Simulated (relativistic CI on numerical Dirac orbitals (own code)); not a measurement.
**Line list: Electric-dipole lines, Ac XIII**

Method of calculation: Dirac-Coulomb-Breit CI, separate exchange-only KLI orbitals for each configuration, model QED (radiative potential, 1s self-energy scaled to tabulated hydrogen-like ionisation energies), unscaled Slater integrals (own radial code, finite nucleus).

Configuration list (outside the closed core [Kr] 4d10 4f14): 5s2.5p6.5d9, 5s2.5p6.5d8.5f, 5s2.5p6.5d8.6s, 5s2.5p5.5d10, 5s2.5p6.5d8.6p, 5s2.5p6.5d8.5g, 5s2.5p6.5d7.6s.6p, 5s.5p6.5d10, 5s2.5p6.5d7.5f.6s, 5s2.5p5.5d9.5f, 5s2.5p6.5d8.6d, 5s2.5p6.5d8.7s, 5s2.5p6.5d8.7p, 5s2.5p5.5d9.5g, 5s2.5p6.5d7.6s2, 5s2.5p6.5d6.5f.6s2, 5s2.5p6.5d6.6s2.6p, 5s2.5p6.5d6.5g.6s2. Double excitations out of closed p, d and f shells are left out; levels of such configurations are missing from the list, as are those of other unlisted configurations, and high levels can miss mixing partners.

```tsv
λ vac (Å)	Lower	Upper	A (s⁻¹)	log gf	S velocity/length
101.32	5s2.5p6.5d9 2D_5/2 [1]	5s2.5p6.5d8.5f 2P°_3/2 [148]	3.05e+12	1.27	0.67
102.87	5s2.5p6.5d9 2D_5/2 [1]	5s2.5p6.5d8.5f 2F°_7/2 [143]	3.20e+12	1.61	0.66
103.08	5s2.5p6.5d9 2D_3/2 [2]	5s2.5p6.5d8.5f 2F°_5/2 [168]	3.16e+12	1.48	0.66
103.73	5s2.5p6.5d9 2D_5/2 [1]	5s2.5p6.5d8.5f 2D°_5/2 [141]	3.08e+12	1.47	0.60
104.19	5s2.5p6.5d9 2D_3/2 [2]	5s2.5p6.5d8.5f 2D°_3/2 [162]	2.96e+12	1.29	0.60
117.23	5s2.5p6.5d9 2D_3/2 [2]	5s2.5p6.5d8.5f 2P°_1/2 [140]	9.09e+11	0.57	0.52
133.98	5s2.5p6.5d9 2D_5/2 [1]	5s2.5p6.5d8.6p 2D°_5/2 [50]	5.09e+10	-0.08	0.86
135.81	5s2.5p6.5d9 2D_5/2 [1]	5s2.5p6.5d8.6p 2F°_7/2 [42]	4.37e+10	-0.01	0.81
285.75	5s2.5p6.5d8.6p 4D°_7/2 [19]	5s2.5p6.5d8.6d 4G_9/2 [147]	2.34e+10	0.46	0.95
288.45	5s2.5p6.5d8.6p 2G°_9/2 [20]	5s2.5p6.5d8.6d 4G_9/2 [147]	3.28e+10	0.61	0.94
289.13	5s2.5p6.5d8.6p 4G°_7/2 [24]	5s2.5p6.5d8.6d 4H_9/2 [171]	5.58e+10	0.84	0.95
289.93	5s2.5p6.5d8.6p 4D°_7/2 [19]	5s2.5p6.5d8.6d 4D_7/2 [145]	3.89e+10	0.59	0.95
290.11	5s2.5p6.5d8.6p 2D°_5/2 [28]	5s2.5p6.5d8.6d 2F_7/2 [183]	4.38e+10	0.65	0.95
291.34	5s2.5p6.5d8.6p 2H°_9/2 [29]	5s2.5p6.5d8.6d 2I_11/2 [189]	5.73e+10	0.94	0.96
291.36	5s2.5p6.5d8.6p 2G°_9/2 [20]	5s2.5p6.5d8.6d 2H_11/2 [146]	5.84e+10	0.95	0.95
292.46	5s2.5p6.5d8.6p 4D°_7/2 [19]	5s2.5p6.5d8.6d 4P_5/2 [144]	5.60e+10	0.63	0.96
374.27	5s2.5p6.5d8.6s 2G_9/2 [13]	5s2.5p6.5d8.6p 2G°_9/2 [109]	1.10e+10	0.37	0.52
375.41	5s2.5p6.5d8.6s 4F_9/2 [3]	5s2.5p6.5d8.6p 4F°_9/2 [43]	9.41e+09	0.30	0.54
375.82	5s2.5p6.5d8.6p 4G°_11/2 [35]	5s2.5p6.5d8.6d 4H_13/2 [152]	3.75e+10	1.05	0.94
378.56	5s2.5p6.5d8.6p 2F°_7/2 [52]	5s2.5p6.5d8.6d 2G_9/2 [163]	2.98e+10	0.81	0.94
379.89	5s2.5p6.5d8.6s 2D_5/2 [5]	5s2.5p6.5d8.6p 2F°_7/2 [52]	1.26e+10	0.34	0.51
387.13	5s2.5p6.5d8.6s 2F_7/2 [4]	5s2.5p6.5d8.6p 2D°_5/2 [45]	1.39e+10	0.27	0.58
388.88	5s2.5p6.5d8.6s 4F_9/2 [3]	5s2.5p6.5d8.6p 4G°_11/2 [35]	1.58e+10	0.63	0.50
388.90	5s2.5p6.5d8.6s 2F_5/2 [17]	5s2.5p6.5d8.6p 2F°_7/2 [128]	1.59e+10	0.46	0.51
390.41	5s2.5p6.5d8.6s 4P_5/2 [11]	5s2.5p6.5d8.6p 4D°_7/2 [87]	1.32e+10	0.38	0.51
392.85	5s2.5p6.5d8.6s 2F_7/2 [4]	5s2.5p6.5d8.6p 2F°_7/2 [42]	8.42e+09	0.19	0.53
393.23	5s2.5p6.5d8.6s 4F_7/2 [8]	5s2.5p6.5d8.6p 4G°_9/2 [69]	1.21e+10	0.45	0.50
399.49	5s2.5p6.5d8.6s 2G_9/2 [13]	5s2.5p6.5d8.6p 2H°_11/2 [94]	1.36e+10	0.59	0.49
602.56	5s2.5p6.5d8.6s 4F_9/2 [3]	5s2.5p6.5d8.6p 2G°_9/2 [20]	1.87e+09	0.01	0.26
614.71	5s2.5p6.5d8.6s 4F_9/2 [3]	5s2.5p6.5d8.6p 4D°_7/2 [19]	3.82e+09	0.24	0.39
```

Terms are leading LS components. Brackets give the number of a level in order of energy, since labels repeat. The list gives strong lines, with weight on those to low levels, among the lowest 200 of 2146 levels, so that lines to higher ones, which can be the strongest, are missing. Levels whose partners in the same complex of configurations lie outside the list can be far off, and so can their lines. Rates are taken at the computed energies, electric ones in the length gauge. A velocity-to-length ratio far from 1 marks an uncertain rate.

At this charge transitions that keep the count of f electrons are usually good to a few per cent. Terms inside the open d or f shell come out 10 to 20 % too wide with unscaled integrals. Levels and lines within the n = 5 or 6 shells can be off by up to 10 % or somewhat more, and those that change n by about 2 %, since core polarisation is missing. Levels that differ in their count of f electrons can be misplaced by several ten thousand cm⁻¹, since the correlation energy of f electrons is missing or only estimated; rates across such gaps can be off by orders of magnitude.

LS names give the leading component of a level, which can be under half, so a name can repeat, a term be missing and a line seem to break the LS rules.

Timing: the run behind this took 2.5 s of wall time on one thread of Arm Neoverse V1. The host was shared, so the time is rough.
